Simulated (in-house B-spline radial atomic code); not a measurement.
Whole-atom quantities along the 75-electron series, configuration [Xe] 4f14 5d7. Computed with a radial B-spline atomic code at the basis-set limit: non-relativistic Hartree-Fock, average of the configuration, point nuclei.

This level leaves out relativity, spin-orbit splitting included, which matters for heavy ions.

| ion | Z | E/Z² (Eh) | Σ<r²> (bohr²) | n(0)/Z³ (bohr⁻³) | Lamb diamagnetic shielding (ppm) | repulsion over attraction |
| --- | --- | --- | --- | --- | --- | --- |
| Ir2+ | 77 | -2.8344 | 42.535 | 0.71678 | 9217.72 | 0.15943 |
| Pt3+ | 78 | -2.8483 | 37.863 | 0.71714 | 9373.82 | 0.1586 |
| Au4+ | 79 | -2.862 | 34.283 | 0.71749 | 9529.44 | 0.15771 |
| Hg5+ | 80 | -2.8754 | 31.391 | 0.71784 | 9684.7 | 0.15677 |
| Tl6+ | 81 | -2.8887 | 28.975 | 0.71818 | 9839.68 | 0.1558 |
| Pb7+ | 82 | -2.9017 | 26.91 | 0.71852 | 9994.42 | 0.15481 |
| Bi8+ | 83 | -2.9146 | 25.117 | 0.71885 | 10149 | 0.15379 |
| Po9+ | 84 | -2.9273 | 23.539 | 0.71918 | 10303.4 | 0.15276 |
| At10+ | 85 | -2.9397 | 22.136 | 0.7195 | 10457.6 | 0.15173 |
| Rn11+ | 86 | -2.952 | 20.879 | 0.71981 | 10611.7 | 0.15068 |
| Fr12+ | 87 | -2.9641 | 19.745 | 0.72013 | 10765.7 | 0.14963 |

Task: With what power of Z does the column «Σ<r²> (bohr²)» change over this range?

Result: A fit of the logarithm of its size against log Z from Z = 77 to 87 has slope -6.15. Unscreened non-relativistic hydrogenic orbitals would give -2.

Cost: 11 timed runs behind this needed 0.07 to 0.13 s of wall time each (median 0.08 s), on one thread (processor not recorded).
